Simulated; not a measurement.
Species: Zr IV. Configuration: [Kr] 4d1.

All-electron calculation, Dirac Kohn-Sham, PBE, spin-unpolarised, spherical densities, finite nucleus; open shells are shared between the two j in proportion to 2j + 1; Fermi nuclear charge, rms radius 4.2694 fm. Program: a radial shooting solver on a logarithmic mesh with Libxc functionals.

Energy parts (eV):
part                       energy
total                  -97888.742
kinetic                101160.540
electron-nucleus      -235218.248
Hartree                 39253.806
exchange-correlation    -3084.840

Orbitals (lengths in bohr, moments of r in powers of bohr):
| orbital | occ. | eigenvalue (eV) | <1/r> | <r^4> | <r> | <r^2> |
|---|---|---|---|---|---|---|
| 1s1/2 | 2 | -17844.62 | 41.26 | 8.872e-06 | 0.03707 | 0.001853 |
| 2s1/2 | 2 | -2496.157 | 9.341 | 0.001672 | 0.1623 | 0.03111 |
| 2p1/2 | 2 | -2287.324 | 9.315 | 0.001121 | 0.1387 | 0.02360 |
| 2p3/2 | 4 | -2201.467 | 8.912 | 0.001242 | 0.1430 | 0.02498 |
| 3s1/2 | 2 | -432.2879 | 3.161 | 0.09045 | 0.4582 | 0.2409 |
| 3p1/2 | 2 | -354.5463 | 3.056 | 0.09600 | 0.4549 | 0.2413 |
| 3p3/2 | 4 | -340.8725 | 2.959 | 0.1048 | 0.4653 | 0.2524 |
| 3d3/2 | 4 | -203.8509 | 2.756 | 0.1193 | 0.4503 | 0.2453 |
| 3d5/2 | 6 | -201.3521 | 2.731 | 0.1228 | 0.4538 | 0.2490 |
| 4s1/2 | 2 | -81.5192 | 1.129 | 4.030 | 1.202 | 1.636 |
| 4p1/2 | 2 | -60.4088 | 1.013 | 6.230 | 1.322 | 1.996 |
| 4p3/2 | 4 | -58.5671 | 0.9877 | 6.764 | 1.350 | 2.081 |
| 4d3/2 | 0.4 | -28.3104 | 0.7152 | 26.50 | 1.829 | 3.917 |
| 4d5/2 | 0.6 | -28.1233 | 0.7102 | 27.13 | 1.840 | 3.965 |

The highest occupied level is 4d5/2 at -28.123 eV. For comparison, the ionisation energy in NIST's Atomic Spectra Database is 34.418 eV (measured). In exact Kohn-Sham theory the highest level is minus the ionisation energy, but local and semilocal functionals leave it too shallow, through self-interaction and a potential that decays too fast; potentials with the right tail come closer.

Beside tabulated values, note that spin-unpolarised runs miss the spin-polarisation part of the exchange energy of open shells.

Timing: the run behind this took 0.12 s on one thread (processor not recorded).
